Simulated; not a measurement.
Pb3+, configuration [Xe] 4f14 5d10 6s1 (the NIST ground configuration). Calculated with a radial shooting solver on a logarithmic mesh with Libxc functionals: scalar-relativistic Kohn-Sham, PBE, spin-polarised, spherical densities, finite nucleus; open shells are filled with parallel spins first (spin-orbit coupling, left out, can overturn this in heavy ions); Fermi nuclear charge, rms radius 5.5012 fm.

Unscreened Slater integrals over Kohn-Sham orbitals (hartree). They are taken over the spin-up orbitals. Empty in this configuration: 6p.

integral,value
"F0(6s,6s)",0.42988
"F0(6s,5d)",0.50371
"G2(6s,5d)",0.11099
"F0(6s,5p)",0.52642
"G1(6s,5p)",0.042826
"F0(6s,4f)",0.56257
"G3(6s,4f)",0.017010
"F0(6s,6p)",0.38160
"G1(6s,6p)",0.23981
"F0(5d,5d)",0.70541
"F2(5d,5d)",0.36933
"F4(5d,5d)",0.24659
"F0(5d,5p)",0.78993
"F2(5d,5p)",0.39859
"G1(5d,5p)",0.48524
"G3(5d,5p)",0.30195
"F0(5d,4f)",0.90880
"F2(5d,4f)",0.21891
"F4(5d,4f)",0.10249
"G1(5d,4f)",0.066240
"G3(5d,4f)",0.065296
"G5(5d,4f)",0.053122
"F0(5d,6p)",0.42441
"F2(5d,6p)",0.14280
"G1(5d,6p)",0.057870
"G3(5d,6p)",0.049543
"F0(5p,5p)",0.92051
"F2(5p,5p)",0.49662
"F0(5p,4f)",1.1364
"F2(5p,4f)",0.35045
"G2(5p,4f)",0.12347
"G4(5p,4f)",0.10738
"F0(5p,6p)",0.43815
"F2(5p,6p)",0.10934
"G0(5p,6p)",0.019483
"G2(5p,6p)",0.026491
"F0(4f,4f)",2.0101
"F2(4f,4f)",1.0106
"F4(4f,4f)",0.64634
"F6(4f,4f)",0.46869
"F0(4f,6p)",0.46158
"F2(4f,6p)",0.050281
"G2(4f,6p)",0.011553
"G4(4f,6p)",0.010897
"F0(6p,6p)",0.34960
"F2(6p,6p)",0.19257

The run behind this took 0.22 s of wall time on one thread (processor not recorded).
